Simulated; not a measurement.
Program: an electronic-structure code.

The input (input.yaml):

```yaml
crystal:
  lattice:
    - [7.398, 0.0, 0.0]
    - [-3.699, 6.406856, 0.0]
    - [0.0, 0.0, 12.0]
  atoms:
    - { symbol: C, position: [-0.01124976, -0.00578772, 0.07908838] }
    - { symbol: C, position: [0.21087502, 0.10470992, 0.07943214] }
    - { symbol: C, position: [-0.01112797, 0.32810812, 0.07910799] }
    - { symbol: C, position: [0.21156851, 0.43921111, 0.07771046] }
    - { symbol: C, position: [-0.01035826, 0.66208633, 0.07935749] }
    - { symbol: C, position: [0.21076863, 0.77184222, 0.07808412] }
    - { symbol: C, position: [0.32133907, -0.00591903, 0.07928674] }
    - { symbol: C, position: [0.54337861, 0.10277233, 0.08313539] }
    - { symbol: C, position: [0.32207259, 0.32859738, 0.07925933] }
    - { symbol: C, position: [0.54252731, 0.44003935, 0.08344738] }
    - { symbol: C, position: [0.32210903, 0.66096608, 0.07823995] }
    - { symbol: C, position: [0.54408588, 0.77138132, 0.07789158] }
    - { symbol: C, position: [0.6556238, -0.00544481, 0.07914442] }
    - { symbol: C, position: [0.87734494, 0.10516037, 0.07938876] }
    - { symbol: C, position: [0.65544491, 0.32758094, 0.09488168] }
    - { symbol: C, position: [0.88050013, 0.43953177, 0.08325073] }
    - { symbol: C, position: [0.65484385, 0.66165968, 0.07937053] }
    - { symbol: C, position: [0.87813828, 0.7723272, 0.07944613] }
    - { symbol: Au, position: [0.65506963, 0.33109945, 0.27547617], spin: 0.1 }
magnetization:
  spin_polarized: true
basis:
  ecutwfc: 420.0
kpoints:
  mp_grid: { grid: [2, 2, 1] }
hamiltonian:
  xc: lda
scf:
  occupations: { method: gaussian, width: 0.02 }
  lower_state_search: "off"
  max_iter: 69
neb:
  images: 3
  f_tol: 0.03
  initial_path: idpp
  max_iterations: 8
  optimiser: fire
  spring: { min: 2.0, max: 10.0 }
  final_atoms:
    - { symbol: C, position: [-0.01124976, -0.00578772, 0.07908838] }
    - { symbol: C, position: [0.21087502, 0.10470992, 0.07943214] }
    - { symbol: C, position: [-0.01112797, 0.32810812, 0.07910799] }
    - { symbol: C, position: [0.21156851, 0.43921111, 0.07771046] }
    - { symbol: C, position: [-0.01035826, 0.66208633, 0.07935749] }
    - { symbol: C, position: [0.21076863, 0.77184222, 0.07808412] }
    - { symbol: C, position: [0.32133907, -0.00591903, 0.07928674] }
    - { symbol: C, position: [0.54337861, 0.10277233, 0.08313539] }
    - { symbol: C, position: [0.32207259, 0.32859738, 0.07925933] }
    - { symbol: C, position: [0.54252731, 0.44003935, 0.08344738] }
    - { symbol: C, position: [0.32210903, 0.66096608, 0.07823995] }
    - { symbol: C, position: [0.54408588, 0.77138132, 0.07789158] }
    - { symbol: C, position: [0.6556238, -0.00544481, 0.07914442] }
    - { symbol: C, position: [0.87734494, 0.10516037, 0.07938876] }
    - { symbol: C, position: [0.65544491, 0.32758094, 0.09488168] }
    - { symbol: C, position: [0.88050013, 0.43953177, 0.08325073] }
    - { symbol: C, position: [0.65484385, 0.66165968, 0.07937053] }
    - { symbol: C, position: [0.87813828, 0.7723272, 0.07944613] }
    - { symbol: Au, position: [0.65506963, 0.33109945, 0.27547617] }
  order_check: true
```

Launched with:

```bash
$ dft run input.yaml --threads 2 --pin off --max-ram 5120MiB --backend cpu --events-out ev --progress --plain --runs-dir out
```

Problem. Does this input run?

Solution. The input was rejected before any iteration.

```
Error: invalid value for `neb.final_atoms`: is identical to crystal.atoms — the two endpoints must differ for a path to exist
```

Run time: the LDA path search behind this (19 atoms in its input) lasted 0.02 s of wall time on 2 threads of Intel Xeon 6975P-C (Granite Rapids). The host was shared, and the program was a development build.
